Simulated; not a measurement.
Bk4+, 93 electrons, occupied as [Rn] 5f7. Method: Dirac Kohn-Sham, PBE, spin-unpolarised, spherical densities, point nucleus; open shells fill j = l - 1/2 first; computed with a radial shooting solver on a logarithmic mesh with Libxc functionals.

Normalised radial functions P(r) = r R(r) (large component), r in bohr:

r,5f7/2
0.001667,0.0000
0.001925,0.0000
0.002241,0.0000
0.002589,0.0000
0.00299,0.0000
0.00348,0.0000
0.004019,0.0000
0.004642,0.0000
0.005361,0.0000
0.006241,0.0000
0.007208,0.0000
0.008324,0.0001
0.009613,0.0001
0.01119,0.0002
0.01292,0.0004
0.01493,0.0007
0.01724,0.0012
0.02007,0.0020
0.02318,0.0033
0.02677,0.0054
0.03116,0.0089
0.03599,0.0142
0.04156,0.0223
0.048,0.0343
0.05588,0.0530
0.06453,0.0782
0.07452,0.1128
0.08607,0.1583
0.1002,0.2189
0.1157,0.2869
0.1336,0.3611
0.1556,0.4375
0.1797,0.4959
0.2075,0.5258
0.2396,0.5116
0.279,0.4343
0.3222,0.2957
0.3721,0.0978
0.4297,-0.1437
0.5003,-0.4170
0.5777,-0.6596
0.6672,-0.8535
0.7706,-0.9752
0.8971,-1.0160
1.036,-0.9782
1.196,-0.8833
1.393,-0.7440
1.609,-0.5960
1.858,-0.4494
2.146,-0.3174
2.498,-0.2033
2.885,-0.1226
3.331,-0.0670
3.847,-0.0324
4.479,-0.0129
5.173,-0.0046

5f7/2: eigenvalue -46.140 eV, 1 radial node at r = 0.395 bohr, <r> = 1.13 bohr, 90 % of the charge inside 1.77 bohr.

Run time: the calculation behind this took 0.18 s of wall time on one thread (processor not recorded).
